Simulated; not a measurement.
Results of a calculation; reference values are marked as such.
Kinetic energies: the exact non-interacting value of the Kohn-Sham orbitals and orbital-free approximations, in hartree. Species: Bk95+ [He]; Sr [Kr] 5s2. Code: a radial shooting solver on a logarithmic mesh with Libxc functionals. Model: non-relativistic Kohn-Sham, PBE, spin-polarised, spherical densities, point nucleus. Every spin shell is full or empty, so the densities are truly spherical. Functionals are evaluated on that one density, not self-consistently.

| functional | Bk95+ | Sr |
|---|---|---|
| exact | 9347.23 | 3131.29 |
| Thomas-Fermi | 8576.1 | 2950.9 |
| TF + vW | 17923 | 4376.4 |
| TF + vW/9 | 9614.6 | 3109.3 |
| LC94 | 9566.3 | 3133.1 |
| APBEK | 9551.4 | 3135.4 |
| revAPBEK | 9634.8 | 3141.9 |
| Perdew 92 | 9616.7 | 3109.6 |
| Thakkar | 9584.2 | 3116.2 |
| Pearson | 9138.3 | 3099.3 |
| PG1 | 14531 | 3658.6 |
| Ernzerhof | 9985.8 | 3119.6 |

Timing: of two timed runs behind this, the shorter took 0.05 s of wall time and the longer 0.18 s, on one thread (processor not recorded).
